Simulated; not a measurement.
## Energy profile

The step: CH₃ClOZn ([CH3][O][Zn][Cl]) → ZnHCl ([Cl][ZnH]) + CH₂O ([CH2][O]) (still joined by a long Zn–O bond); bonds formed: Zn1–H4; bonds broken: C3–H4; bonds weakened to dative contacts: Zn1–O2 (atoms numbered as in the saddle structure below).

| atom | x (Å) | y (Å) | z (Å) |
| --- | --- | --- | --- |
| Zn1 | -0.0782 | 0.9910 | 0.6722 |
| O2 | -0.1960 | -1.0519 | 0.7015 |
| C3 | 0.0554 | -0.9036 | -0.5328 |
| H4 | 0.2237 | 0.7493 | -0.9267 |
| Cl5 | -0.3254 | 2.3075 | 2.2931 |
| H6 | -0.7445 | -0.9966 | -1.2820 |
| H7 | 1.0648 | -1.0959 | -0.9253 |

Electronic energies by CCSD(T) at an estimated basis limit (MP2 extrapolated from triple and quadruple zeta, plus CCSD(T) − MP2 in triple zeta), on PBE0-D4/def2-TZVP structures; CH3ClOZn, singlet; no counterpoise correction. Computed with an electronic-structure code (basis: def2-TZVPP and def2-QZVPP); correlated methods freeze the cores. The 3s and 3p shells of Cu and Zn are frozen; filled d shells are correlated. Extrapolation: Hartree–Fock as exp(−7.88 √X), correlation as X^−2.97.

Problem. Give the profile in eV, counted from the start structure. (An estimate is asked for; the value comes from the calculation.)

Solution. The calculation gives:
```json
{"point": "start structure", "eV": "0.000"}
{"point": "saddle", "eV": "1.785"}
{"point": "end structure", "eV": "0.844"}
{"point": "separated: ZnHCl (linked as [Cl][ZnH]; Zn1, H4, Cl5; singlet) + CH2O (linked as [CH2][O]; O2, C3, H6, H7; singlet)", "eV": "1.324"}
```

No T1 diagnostic of these runs exceeds 0.017.

Such eliminations are a main way in which metal alkyl precursors decompose in metal-organic vapour deposition.

For scale, one of the runs: CCSD(T)/def2-TZVPP, 210 basis functions, launched by `dft run in.yaml --threads 4 --pin off --events-out ev --progress --plain --max-ram 9574MiB`. Time: 61 s of wall clock on 4 CPU threads of an Arm Neoverse V2; the host was shared. Peak host memory: 2.8 GiB.
